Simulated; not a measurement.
## Nudged elastic band run: ClF₂GeH₃

Input:

```yaml
crystal:
  periodic: [false, false, false]
  atoms:
    - { symbol: Ge, position_ang: [0.278872, 0.159899, 0.031668] }
    - { symbol: H, position_ang: [0.843479, 0.485445, 1.426024] }
    - { symbol: F, position_ang: [1.604997, -0.400668, -0.958455] }
    - { symbol: H, position_ang: [-0.511547, 1.196338, -0.786758] }
    - { symbol: F, position_ang: [-0.735675, -1.288621, 0.188771] }
    - { symbol: Cl, position_ang: [-2.642741, 0.387745, 1.868273] }
    - { symbol: H, position_ang: [-2.146186, -0.646238, 1.232477] }
basis:
  gaussian: { orbitals: def2-SVP }
hamiltonian:
  xc: pbe
neb:
  order_check: false
  images: 7
  f_tol: 0.05
  max_iterations: 60
  final_atoms:
    - { symbol: Ge, position_ang: [-0.67500887, -0.41242993, -0.40658005] }
    - { symbol: H, position_ang: [0.51118843, 1.30488807, 2.31762595] }
    - { symbol: F, position_ang: [0.84932248, -1.03857287, 0.14942745] }
    - { symbol: H, position_ang: [-0.57619129, 1.09657991, -0.67762798] }
    - { symbol: F, position_ang: [-1.0051264, -1.27032467, -1.8833991] }
    - { symbol: Cl, position_ang: [-2.18884545, -0.9433297, 1.01673004] }
    - { symbol: H, position_ang: [-0.22413989, 1.15708919, 2.48582369] }
  initial_path:
    images:
      - { positions_ang: [[0.278872, 0.159899, 0.031668], [0.843479, 0.485445, 1.426024], [1.604997, -0.400668, -0.958455], [-0.511547, 1.196338, -0.786758], [-0.735675, -1.288621, 0.188771], [-2.642741, 0.387745, 1.868273], [-2.146186, -0.646238, 1.232477]] }
      - { positions_ang: [[0.19569575, 0.09877144, 0.01177049], [0.67536361, 0.41160516, 1.52417331], [1.56682255, -0.36066785, -0.91279536], [-0.58392868, 1.1786215, -0.75542995], [-0.78850749, -1.33718366, 0.06558474], [-2.56537686, 0.32674773, 1.65168051], [-1.80886988, -0.42399432, 1.41701626]] }
      - { positions_ang: [[0.11251949, 0.03764388, -0.00812702], [0.50724822, 0.33776532, 1.62232263], [1.5286481, -0.3206677, -0.86713571], [-0.65631035, 1.16090499, -0.72410191], [-0.84133998, -1.38574631, -0.05760151], [-2.48801273, 0.26575045, 1.43508801], [-1.47155376, -0.20175063, 1.60155551]] }
      - { positions_ang: [[0.02934324, -0.02348368, -0.02802453], [0.33913283, 0.26392549, 1.72047194], [1.49047365, -0.28066755, -0.82147607], [-0.72869203, 1.14318849, -0.69277386], [-0.89417247, -1.43430897, -0.18078777], [-2.41064859, 0.20475318, 1.21849552], [-1.13423764, 0.02049305, 1.78609477]] }
      - { positions_ang: [[-0.05383301, -0.08461124, -0.04792205], [0.17101744, 0.19008565, 1.81862126], [1.4522992, -0.2406674, -0.77581642], [-0.8010737, 1.12547199, -0.66144582], [-0.94700496, -1.48287163, -0.30397403], [-2.33328446, 0.1437559, 1.00190302], [-0.79692152, 0.24273673, 1.97063403]] }
      - { positions_ang: [[-0.20912698, -0.16656591, -0.13758655], [0.25606019, 0.46878625, 1.94337243], [1.30155502, -0.44014377, -0.54450545], [-0.7448531, 1.11824897, -0.66549136], [-0.96153532, -1.42973489, -0.69883029], [-2.29717471, -0.1280155, 1.00560978], [-0.65372611, 0.47132485, 2.09943144]] }
      - { positions_ang: [[-0.36442094, -0.24852059, -0.22725105], [0.34110294, 0.74748686, 2.0681236], [1.15081084, -0.63962014, -0.31319448], [-0.6886325, 1.11102595, -0.6695369], [-0.97606568, -1.37659815, -1.09368656], [-2.26106495, -0.3997869, 1.00931653], [-0.5105307, 0.69991296, 2.22822886]] }
      - { positions_ang: [[-0.51971491, -0.33047526, -0.31691555], [0.42614568, 1.02618747, 2.19287478], [1.00006666, -0.8390965, -0.08188351], [-0.63241189, 1.10380293, -0.67358244], [-0.99059604, -1.32346141, -1.48854283], [-2.2249552, -0.6715583, 1.01302328], [-0.3673353, 0.92850107, 2.35702627]] }
      - { positions_ang: [[-0.67500887, -0.41242993, -0.40658005], [0.51118843, 1.30488807, 2.31762595], [0.84932248, -1.03857287, 0.14942745], [-0.57619129, 1.09657991, -0.67762798], [-1.0051264, -1.27032467, -1.8833991], [-2.18884545, -0.9433297, 1.01673004], [-0.22413989, 1.15708919, 2.48582369]] }
```

Launched with:

```bash
$ dft run input.yaml --threads 2 --pin off --max-ram 3072MiB --backend cpu --events-out ev --progress --plain --runs-dir out
```

Output, in part (warnings, iteration lines, the closing report on the highest movable image, with atoms numbered from 0):

```
NEB end point (image 0): max|allowed force component| = 9.472e-3 eV/Å (the criterion of neb.relax_end_points is 1.000e-2)
NEB end point (image 8): max|allowed force component| = 8.769e-3 eV/Å (the criterion of neb.relax_end_points is 1.000e-2)
NEB iter   1: max|band force component| = 9.121e0 eV/Å  barrier→ = 3.2986 eV  barrier← = 3.6202 eV  Δτ_max = 0.2000 Å  (230 SCF iters)
NEB iter   2: max|band force component| = 3.457e0 eV/Å  barrier→ = 1.9147 eV  barrier← = 2.2363 eV  Δτ_max = 0.2000 Å  (227 SCF iters)
NEB iter   3: max|band force component| = 1.662e0 eV/Å  barrier→ = 1.5720 eV  barrier← = 1.8936 eV  Δτ_max = 0.2000 Å  (214 SCF iters)
NEB iter   4: max|band force component| = 9.638e-1 eV/Å  barrier→ = 1.5358 eV  barrier← = 1.8574 eV  Δτ_max = 0.1878 Å  (207 SCF iters)
NEB iter   5: max|band force component| = 5.951e-1 eV/Å  barrier→ = 1.4845 eV  barrier← = 1.8061 eV  Δτ_max = 0.1928 Å  (192 SCF iters)
NEB iter   6: max|band force component| = 5.150e-1 eV/Å  barrier→ = 1.4720 eV  barrier← = 1.7935 eV  CI = image 4  Δτ_max = 0.0926 Å  (191 SCF iters)
NEB iter   7: max|band force component| = 4.598e-1 eV/Å  barrier→ = 1.5067 eV  barrier← = 1.8283 eV  CI = image 4  Δτ_max = 0.0965 Å  (188 SCF iters)
NEB iter   8: max|band force component| = 1.912e-1 eV/Å  barrier→ = 1.5047 eV  barrier← = 1.8263 eV  CI = image 4  Δτ_max = 0.0600 Å  (187 SCF iters)
NEB iter   9: max|band force component| = 1.085e-1 eV/Å  barrier→ = 1.5038 eV  barrier← = 1.8253 eV  CI = image 4  Δτ_max = 0.1161 Å  (191 SCF iters)
NEB iter  10: max|band force component| = 1.245e-1 eV/Å  barrier→ = 1.5036 eV  barrier← = 1.8252 eV  CI = image 4  Δτ_max = 0.0587 Å  (183 SCF iters)
NEB iter  11: max|band force component| = 8.982e-2 eV/Å  barrier→ = 1.5034 eV  barrier← = 1.8250 eV  CI = image 4  Δτ_max = 0.0593 Å  (189 SCF iters)
NEB iter  12: max|band force component| = 3.971e-2 eV/Å  barrier→ = 1.5032 eV  barrier← = 1.8248 eV  CI = image 4  Δτ_max = 0.0000 Å  (372 SCF iters)
Total energy: -74489.52148362 eV, -2737.4394237120 hartree
Atom 0 at    -0.334176    -0.036865    -0.062924 Å, force     0.008265    -0.016627    -0.009507 eV/Å
Atom 1 at     0.227830     0.189979     1.622527 Å, force    -0.003314    -0.005770     0.004400 eV/Å
Atom 2 at     1.398555    -0.239343    -0.321845 Å, force    -0.013842     0.008512     0.004237 eV/Å
Atom 3 at    -0.698928     1.208514    -0.882402 Å, force     0.001521     0.005417    -0.003243 eV/Å
Atom 4 at    -0.848199    -1.617572    -0.571630 Å, force     0.000791     0.007769     0.008928 eV/Å
Atom 5 at    -2.343672     0.169741     1.402155 Å, force    -0.006421     0.000350    -0.001930 eV/Å
Atom 6 at    -0.710211     0.219446     1.816119 Å, force     0.013001     0.000349    -0.002885 eV/Å
Dipole moment:     0.073537     0.394594     0.065813 e Å
```

It converged. A structure lower than the last end lies on the path between it and the top, so the climb from that side starts below the end, which may itself be a saddle point or a shallow side well. Neighbouring images differ by up to 1.3 eV, so the band resolves the path poorly. A vibrational analysis at the climbing image gives one clearly imaginary mode, 883i cm⁻¹: a first-order saddle point. The orbitals stay closed-shell, which can raise the energy where a bond breaks towards radicals; this wasn't checked here.

Final band (atoms are numbered from 1 in the order of the input):

| image | path coordinate (Å) | energy (eV) | Ge1–H2 (Å) | Cl6–H7 (Å) | Ge1–Cl6 (Å) |
| --- | --- | --- | --- | --- | --- |
| 0 | 0.00 | 0.00 | 1.54 | 1.31 | 3.46 |
| 1 | 0.88 | 0.11 | 1.54 | 1.30 | 3.44 |
| 2 | 1.77 | 0.19 | 1.54 | 1.30 | 3.41 |
| 3 | 2.65 | 0.40 | 1.56 | 1.31 | 3.09 |
| 4 | 3.54 | 1.50 | 1.79 | 1.69 | 2.50 |
| 5 | 4.67 | 0.22 | 2.59 | 2.33 | 2.19 |
| 6 | 5.80 | -0.29 | 3.32 | 3.04 | 2.14 |
| 7 | 6.93 | -0.33 | 3.57 | 3.66 | 2.14 |
| 8 | 8.06 | -0.32 | 3.43 | 3.23 | 2.14 |

Run time: 90 s on 2 threads of Intel(R) Xeon(R) Platinum 8488C (Sapphire Rapids) (shared host), peak memory 0.16 GiB.
